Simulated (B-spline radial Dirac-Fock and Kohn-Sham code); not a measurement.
How the binding energies of Hs⁹³⁺ add up

System: Hs⁹³⁺, [Ne] 3s2 3p3 (predicted ground configuration); nuclear rms radius 5.9666 fm (A = 269).

Level of theory: relaxed Dirac-Fock hole states (ΔSCF) with Breit and QED corrections and a finite nucleus; a radial atomic solver. Electron correlation is not included. Energies are counted from the vacuum level. Subshells whose hole state is unreliable or did not converge are left out.

All terms are in eV, carry their sign (relaxation lowers the binding energy) and add up to the binding energy; ⟨r⟩ is the mean radius of the orbital in the initial state.

```tsv
subshell	−ε (Koopmans)	relaxation	Gaunt	retardation	QED	binding energy	⟨r⟩ (bohr)
K	184439.6	-44.71	-925.35	84.70	-462.49	183091.7	0.011
L1	44566.8	-8.21	-121.27	9.68	-87.96	44359.1	0.043
L3	34611.8	-7.13	-106.18	27.90	-14.09	34512.3	0.046
M1	17655.8	-0.87	-31.98	3.56	-22.80	17603.7	0.108
M2,3	15677.6	-0.84	-35.14	7.15	-5.20	15643.6	0.118
```

For the deepest level, K (1s), the Breit terms make up -0.459 % of the binding energy, QED -0.253 % and orbital relaxation -0.024 %.

Going to the tabulated ground configuration of the next ion removes an electron from M2,3 (3p), computed at 15643.6 eV. NIST lists 14800 ± 400 eV as the ionisation energy of this species (theoretical), -843.56 eV from the computed value. Where a p, d or f shell is open in either ion the computed value averages over both j values and all terms, while the table refers to the lowest levels; that difference holds spin-orbit splitting (largest in heavy or highly charged ions), term energies where several electrons share open shells, and correlation, and it can reach 10 % or more.
